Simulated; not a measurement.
Single points on the cluster C₈S⁺.

```yaml
crystal:
  periodic: [false, false, false]
  atoms:
    - {symbol: S, position_ang: [-2.673201, -3.856632, -2.611604]}
    - {symbol: C, position_ang: [2.580673, 3.733096, 2.536751]}
    - {symbol: C, position_ang: [-0.630617, -0.913602, -0.622108]}
    - {symbol: C, position_ang: [1.927165, 2.784459, 1.889299]}
    - {symbol: C, position_ang: [1.295509, 1.869795, 1.266756]}
    - {symbol: C, position_ang: [0.648128, 0.932782, 0.629854]}
    - {symbol: C, position_ang: [0.021734, 0.027389, 0.015277]}
    - {symbol: C, position_ang: [-1.257746, -1.817594, -1.233700]}
    - {symbol: C, position_ang: [-1.911635, -2.759681, -1.870526]}
basis:
  gaussian: {orbitals: def2-SVP, initial_orbitals: start.molden}
total_charge: 1
magnetization: {spin_polarized: true, initial_magnetization: 1}
correlation: {method: ccsd_t}
scf: {omitted_lower_state_checks: [starts, cluster_reference]}
output: {orbitals: {seedname: orbitals}}
```

The file start.molden holds the orbitals of an earlier run on this structure, at another level or in another basis.

```sh
$ dft run in.yaml --threads 4 --pin off --events-out ev --progress --plain --max-ram 4787MiB
```

It prints (some lines left out):

```
Functional definition: HF
1324 factors; integrals over basis functions are off by at most 8.1e-4 eV
mean field evaluation 1: about -19032.1798 eV, gradient 1.8e1 eV
mean field evaluation 2: about -19033.8730 eV, gradient 2.1e0 eV
mean field evaluation 4: about -19033.9542 eV, gradient 7.2e0 eV
mean field evaluation 8: about -19035.3741 eV, gradient 6.5e-1 eV
mean field evaluation 16: about -19035.3869 eV, gradient 1.4e-5 eV
mean field -19035.38694292 eV, -699.5375675035 hartree, gradient 2.5e-10 eV, S^2 3.124014; 0 other end points of the search recorded, 0 dependent functions left out
13 core orbitals not correlated: weight in the atoms' cores, before any rotation towards them, 1.000 or more for the frozen orbitals, at most 0.000 for the correlated occupied ones
reference -19035.38694292 eV, -699.5375675035 hartree; 19, 18 occupied and 98, 99 virtual orbitals, 1324 factors
second order -24.64104605 eV of doubles, -0.00000000 eV of singles
cycle   1  -25.42489283 eV  change   -7.8e-1 eV  update   2.2e-1
cycle   2  -26.75536901 eV  change    -1.3e0 eV  update   1.0e-1
cycle   3  -27.50934282 eV  change   -7.5e-1 eV  update   9.3e-2
cycle   4  -27.84120623 eV  change   -3.3e-1 eV  update   5.1e-2
cycle   5  -27.91903849 eV  change   -7.8e-2 eV  update   3.5e-2
cycle   6  -27.96542484 eV  change   -4.6e-2 eV  update   2.1e-2
cycle   7  -28.00723543 eV  change   -4.2e-2 eV  update   1.4e-2
cycle   8  -28.03024382 eV  change   -2.3e-2 eV  update   1.0e-2
cycle   9  -28.04827877 eV  change   -1.8e-2 eV  update   8.3e-3
cycle  10  -28.05827991 eV  change   -1.0e-2 eV  update   6.7e-3
cycle  11  -28.06397485 eV  change   -5.7e-3 eV  update   5.6e-3
cycle  12  -28.07101167 eV  change   -7.0e-3 eV  update   4.5e-3
cycle  13  -28.07692821 eV  change   -5.9e-3 eV  update   3.4e-3
cycle  14  -28.07897802 eV  change   -2.0e-3 eV  update   2.4e-3
cycle  15  -28.08291367 eV  change   -3.9e-3 eV  update   1.5e-3
cycle  16  -28.08418968 eV  change   -1.3e-3 eV  update   9.3e-4
cycle  17  -28.08586328 eV  change   -1.7e-3 eV  update   6.1e-4
cycle  18  -28.08686942 eV  change   -1.0e-3 eV  update   3.4e-4
cycle  19  -28.08746547 eV  change   -6.0e-4 eV  update   1.9e-4
cycle  20  -28.08782175 eV  change   -3.6e-4 eV  update   1.3e-4
cycle  21  -28.08801601 eV  change   -1.9e-4 eV  update   8.4e-5
cycle  22  -28.08806951 eV  change   -5.3e-5 eV  update   5.4e-5
cycle  23  -28.08805930 eV  change    1.0e-5 eV  update   3.8e-5
cycle  24  -28.08804699 eV  change    1.2e-5 eV  update   2.8e-5
cycle  25  -28.08806423 eV  change   -1.7e-5 eV  update   2.1e-5
cycle  26  -28.08808217 eV  change   -1.8e-5 eV  update   1.7e-5
cycle  27  -28.08810497 eV  change   -2.3e-5 eV  update   1.4e-5
cycle  28  -28.08814278 eV  change   -3.8e-5 eV  update   1.1e-5
cycle  29  -28.08815894 eV  change   -1.6e-5 eV  update   8.8e-6
perturbative correction -1.77233956 eV, -0.0651322776 hartree
Total energy: -19065.24744141 eV, -700.6349205831 hartree
Checks for a lower state left out: starts, cluster_reference
```

Hardware: 4 threads of Arm Neoverse V2 on a shared host. Wall time 85 s, peak host memory 2 GiB.

First input, but with `gaussian: {orbitals: def2-TZVP, initial_orbitals: start.molden}`, `hamiltonian: {xc: pbe0, dispersion: d4}`, `scf: {omitted_lower_state_checks: [starts]}` and without the key `correlation` (abridged; 52 s):

```
Functional definition: PBE0
mean field -19102.62014538 eV, -702.0083421217 hartree, gradient 7.7e-6 eV, S^2 0.798039
Total energy: -19102.81639509 eV, -702.0155541657 hartree
Checks for a lower state left out: starts
```

As the first input, with `gaussian: {orbitals: def2-TZVP, initial_orbitals: start.molden}`, `hamiltonian: {xc: hf}`, `scf: {omitted_lower_state_checks: [starts]}` and without the key `correlation` (abridged; 30 s):

```
Functional definition: HF
mean field evaluation 16: about -19048.5422 eV, gradient 1.3e-3 eV
mean field -19048.54223933 eV, -700.0210157296 hartree, gradient 9.9e-6 eV, S^2 3.122053
Total energy: -19048.54223933 eV, -700.0210157296 hartree
Checks for a lower state left out: starts
```

The first input with `gaussian: {orbitals: def2-TZVP, initial_orbitals: start.molden}`, `hamiltonian: {xc: pbe, dispersion: d4}`, `scf: {omitted_lower_state_checks: [starts]}`, `output: {forces: true, orbitals: {seedname: orbitals}}` and without the key `correlation` (abridged; 58 s):

```
Functional definition: PBE
mean field evaluation 16: about -19102.6530 eV, gradient 7.6e-6 eV
mean field evaluation 32: about -19102.6530 eV, gradient 1.1e-9 eV
mean field -19102.65303629 eV, -702.0095508404 hartree, gradient 9.5e-10 eV, S^2 0.755878
Total energy: -19102.88392406 eV, -702.0180358095 hartree
Atom 0 force    -0.231683    -0.334018    -0.226146 eV/Å
Atom 1 force     0.060345     0.087101     0.059112 eV/Å
Atom 2 force     0.356042     0.512449     0.346586 eV/Å
Atom 3 force     0.059894     0.086828     0.058506 eV/Å
Atom 4 force    -0.348924    -0.505964    -0.343492 eV/Å
Atom 5 force     0.345892     0.500554     0.339624 eV/Å
Atom 6 force    -0.361308    -0.519101    -0.350408 eV/Å
Atom 7 force    -0.281966    -0.406645    -0.275291 eV/Å
Atom 8 force     0.401709     0.578796     0.391510 eV/Å
Dipole moment:    -0.410407    -0.593727    -0.403492 e Å
Checks for a lower state left out: starts
```

The first input with `gaussian: {orbitals: def2-TZVP, initial_orbitals: start.molden}`, `hamiltonian: {xc: lda}`, `scf: {omitted_lower_state_checks: [starts]}` and without the key `correlation` (abridged; 10 s):

```
Functional definition: SPW92
mean field evaluation 16: about -19004.1727 eV, gradient 2.8e-5 eV
mean field -19004.17270874 eV, -698.3904655553 hartree, gradient 2.2e-6 eV, S^2 0.752522
Total energy: -19004.17275299 eV, -698.3904671815 hartree
Checks for a lower state left out: starts
```

First input, but with `gaussian: {orbitals: def2-TZVP, initial_orbitals: start.molden}`, `hamiltonian: {xc: hse06, dispersion: d4}`, `scf: {omitted_lower_state_checks: [starts]}` and without the key `correlation` (abridged; 41 s):

```
Functional definition: HSE06
mean field -19102.08859578 eV, -701.9888080343 hartree, gradient 8.2e-6 eV, S^2 0.787418
Total energy: -19102.27188762 eV, -701.9955438851 hartree
Checks for a lower state left out: starts
```

As the first input, with `hamiltonian: {xc: pbe, dispersion: d4}`, `scf: {omitted_lower_state_checks: [starts]}` and without the key `correlation` (abridged; 9.5 s):

```
Functional definition: PBE
mean field evaluation 16: about -19089.9533 eV, gradient 2.3e-5 eV
mean field -19089.95332888 eV, -701.5428452014 hartree, gradient 8.2e-6 eV, S^2 0.807172
Total energy: -19090.18419713 eV, -701.5513294529 hartree
Checks for a lower state left out: starts
```

Geometry: PBE0-D4/def2-SVP.

HSE06 is defined as in plane-wave codes, on full-range PBE exchange. Correlated methods freeze 13 core orbitals. At CCSD(T)/def2-SVP T1 of the charge 1 doublet is large (up to 0.078), so the single-reference result is doubtful. At CCSD(T)/def2-SVP, HF/def2-TZVP the charge 1 doublet is spin-contaminated (final ⟨S²⟩ up to 3.12, 0.75 for a pure state). At LDA (SPW92)/def2-TZVP the gap within one spin of the charge 1 doublet nearly closes, so an electron or hole may be smeared out by delocalisation error. The structure comes from a short search, and lower isomers may exist.
